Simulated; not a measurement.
The numbers below are computed, except where a source is named.
Ionisation ladder of argon, from Ar I to Ar XVIII. Each ion is in the ground configuration listed by NIST, and IE = E(next ion) - E(this ion), with E = 0 for the bare nucleus. Code: a radial shooting solver on a logarithmic mesh with Libxc functionals. Model: non-relativistic Kohn-Sham, LDA (Slater exchange, Perdew-Wang correlation), spin-unpolarised, spherical densities, point nucleus.

| species | configuration | E (hartree) | IE, Delta-SCF (eV) | <r> HOMO (bohr) | IE, NIST (eV) | kind | error (eV) |
|---|---|---|---|---|---|---|---|
| Ar I | [Ar] | -525.93979 | 16.173 | 1.67 | 15.760 | exp. | +0.414 |
| Ar II | [Ne] 3s2 3p5 | -525.34544 | 28.748 | 1.55 | 27.630 | exp. | +1.118 |
| Ar III | [Ne] 3s2 3p4 | -524.28899 | 42.658 | 1.47 | 40.74 | semi-emp. | +1.923 |
| Ar IV | [Ne] 3s2 3p3 | -522.72132 | 57.716 | 1.40 | 59.6 | semi-emp. | -1.864 |
| Ar V | [Ne] 3s2 3p2 | -520.60028 | 73.780 | 1.33 | 74.8 | semi-emp. | -1.060 |
| Ar VI | [Ne] 3s2 3p1 | -517.88892 | 90.707 | 1.28 | 91.29 | exp. | -0.583 |
| Ar VII | [Ne] 3s2 | -514.55551 | 124.90 | 1.19 | 124.4 | semi-emp. | +0.5 |
| Ar VIII | [Ne] 3s1 | -509.96567 | 142.76 | 1.16 | 143.46 | semi-emp. | -0.7 |
| Ar IX | [Ne] | -504.71939 | 423.93 | 0.371 | 422.6 | semi-emp. | +1.3 |
| Ar X | [He] 2s2 2p5 | -489.14008 | 484.19 | 0.359 | 479.8 | semi-emp. | +4.4 |
| Ar XI | [He] 2s2 2p4 | -471.34646 | 547.11 | 0.348 | 540 | semi-emp. | +6.7 |
| Ar XII | [He] 2s2 2p3 | -451.24044 | 612.55 | 0.339 | 619.0 | semi-emp. | -6.5 |
| Ar XIII | [He] 2s2 2p2 | -428.72969 | 680.27 | 0.330 | 685.5 | semi-emp. | -5.2 |
| Ar XIV | [He] 2s2 2p1 | -403.73024 | 749.88 | 0.321 | 755.1 | semi-emp. | -5.2 |
| Ar XV | [He] 2s2 | -376.17252 | 850.77 | 0.364 | 855.5 | semi-emp. | -4.7 |
| Ar XVI | [He] 2s1 | -344.90719 | 908.12 | 0.359 | 918.38 | theory | -10.3 |
| Ar XVII | [He] | -311.53451 | 4114.7 | 0.0854 | 4120.7 | theory | -6.0 |
| Ar XVIII | 1s1 | -160.32241 | 4362.6 | 0.0839 | 4426.2 | theory | -63.6 |

Reference values: NIST Atomic Spectra Database (exp. = measured, semi-emp. = semi-empirical, theory = theoretical value adopted there). Errors are taken from the NIST values before rounding. The ionisation energy per charge of the ion left behind rises most, in proportion, at Ar XVII ([He]), from 56.757 to 242.04 eV. Against the entries that are not theoretical the mean signed error is +0.4 % and the largest +4.7 %. Relativity is left out here; it binds the outer s electron of Ar17+ more strongly by about 19 eV or 0.44 % (one-electron estimate). Spin polarisation and multiplet splitting are left out, so open shells lie too high by an amount that depends on their filling.

Beside tabulated values, note that spin-unpolarised runs miss the spin-polarisation part of the exchange energy of open shells.

Cost: 18 timed runs behind this took 0.02 to 3.7 s of wall time each (median 0.04 s), on one thread (processor not recorded).
